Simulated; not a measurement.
Species: Re III. Configuration: [Xe] 4f14 5d3 6s2 (not the ground configuration). All-electron calculation, scalar-relativistic Kohn-Sham, LDA (Slater exchange, Perdew-Wang correlation), spin-polarised, spherical densities, finite nucleus; open shells are filled with parallel spins first (spin-orbit coupling, left out, can overturn this in heavy ions); Fermi nuclear charge, rms radius 5.3698 fm. Program: a radial shooting solver on a logarithmic mesh with Libxc functionals.

Unscreened Slater integrals over Kohn-Sham orbitals (cm^-1). They are taken over the spin-up orbitals. Empty in this configuration: 6p.

\begin{tabular}{lr}
integral & value \\ \hline
F0(6s,6s) & 77320 \\
F0(6s,5d) & 89224 \\
G2(6s,5d) & 23576 \\
F0(6s,4f) & 101180 \\
G3(6s,4f) & 3497.4 \\
F0(6s,5p) & 94753 \\
G1(6s,5p) & 8189.5 \\
F0(6s,6p) & 68626 \\
G1(6s,6p) & 42797 \\
F0(5d,5d) & 118390 \\
F2(5d,5d) & 61776 \\
F4(5d,5d) & 40897 \\
F0(5d,4f) & 152600 \\
F2(5d,4f) & 35794 \\
F4(5d,4f) & 16842 \\
G1(5d,4f) & 13233 \\
G3(5d,4f) & 11797 \\
G5(5d,4f) & 9262.8 \\
F0(5d,5p) & 135660 \\
F2(5d,5p) & 66541 \\
G1(5d,5p) & 79149 \\
G3(5d,5p) & 48941 \\
F0(5d,6p) & 75594 \\
F2(5d,6p) & 27209 \\
G1(5d,6p) & 13270 \\
G3(5d,6p) & 10855 \\
F0(4f,4f) & 348130 \\
F2(4f,4f) & 169130 \\
F4(4f,4f) & 106870 \\
F6(4f,4f) & 77107 \\
F0(4f,5p) & 202520 \\
F2(4f,5p) & 64533 \\
G2(4f,5p) & 27607 \\
G4(4f,5p) & 22525 \\
F0(4f,6p) & 83286 \\
F2(4f,6p) & 9832.5 \\
G2(4f,6p) & 2508.4 \\
G4(4f,6p) & 2300.9 \\
F0(5p,5p) & 165420 \\
F2(5p,5p) & 89266 \\
F0(5p,6p) & 79005 \\
F2(5p,6p) & 19889 \\
G0(5p,6p) & 3802.1 \\
G2(5p,6p) & 5175.8 \\
F0(6p,6p) & 62862 \\
F2(6p,6p) & 34458 \\
\end{tabular}

Derived for the open shells (J is the average intra-shell exchange parameter used in DFT+U). 5d: Racah B = F2/49 - 5 F4/441 = 797.0 cm^-1, C = 35 F4/441 = 3246 cm^-1, C/B = 4.07, F4/F2 = 0.662, J = (F2 + F4)/14 = 7334 cm^-1.

Cost: the calculation behind this needed 0.41 s (wall time) on one thread (processor not recorded).
